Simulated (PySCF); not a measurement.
# Input and output

NdBr2 (singlet in the valence; each metal's 4f electrons, 4 of them, lie in its core potential, out of spins and levels). PySCF 2.14.0, RKS PBE0, Nd lcecp-0-SVP with ECP50, Br def2-SVP; non-relativistic Hamiltonian with scalar-relativistic core potentials where named; density fitting; no spin-orbit coupling. The geometry is an unrelaxed template.

```python
mol = gto.M(atom='''
Nd     0.00000     0.00000     0.00000
Br     2.71850     0.00000     1.21660
Br    -2.71850     0.00000     1.21660''',
    basis={'Nd': 'lcecp-0-SVP', 'Br': 'def2-SVP'},
    ecp={'Nd': 'lcecp-0-SVP'},
    charge=0, spin=0)
mf = dft.RKS(mol, xc='PBE0')
mf.grids.atom_grid = (50, 194)  # f atoms: unpruned, at least (60, 302)
mf = mf.density_fit()  # fitting sets: Nd AutoAux, Br def2-universal-JKFIT
mf.conv_tol = 1e-08; mf.max_cycle = 55
mf.kernel(dm0)  # dm0: free metal ions and neutral atoms
```

Run from Python with OMP_NUM_THREADS=2; the lines above give its settings. Where DIIS fails, smearing, a level shift and second-order steps follow.
It took 3.2 s on 2 threads of Arm Neoverse V1 (shared host), peak memory 0.39 GiB.

Task: What does the SCF print?

Result: 
```
init E= -5259.27098885709
cycle= 1 E= -5163.33226404515  delta_E= 95.9  |g|= 7.79  |ddm|= 7.17
cycle= 2 E= -5138.5839228334  delta_E= 24.7  |g|= 7.58  |ddm|= 12.8
cycle= 3 E= -5160.45118774203  delta_E= -21.9  |g|= 4.03  |ddm|= 14.9
cycle= 4 E= -5174.11322961609  delta_E= -13.7  |g|= 1.52  |ddm|= 11.2
...
cycle= 11 E= -5175.03668488553  delta_E= -2.24e-08  |g|= 6.59e-05  |ddm|= 0.000395
cycle= 12 E= -5175.03668488747  delta_E= -1.94e-09  |g|= 9.72e-06  |ddm|= 0.000128
Extra cycle  E= -5175.03668488745  delta_E= 1.73e-11  |g|= 1.24e-05  |ddm|= 3.85e-05
converged SCF energy = -5175.03668488745
```

The 4f levels lie in the core potential and are missing.

Task: What are the Mulliken charges and spins?

Result: 
```csv
atom,charge (e),spin (e)
Nd1,0.922,0.000
Br2,-0.461,0.000
Br3,-0.461,0.000
```
The spin of the 4f electrons in the core isn't counted.

An lcecp potential fixes the number of 4f electrons, so in runs with it no electron can move into or out of that shell; real Nd(II) is rare or takes another configuration.
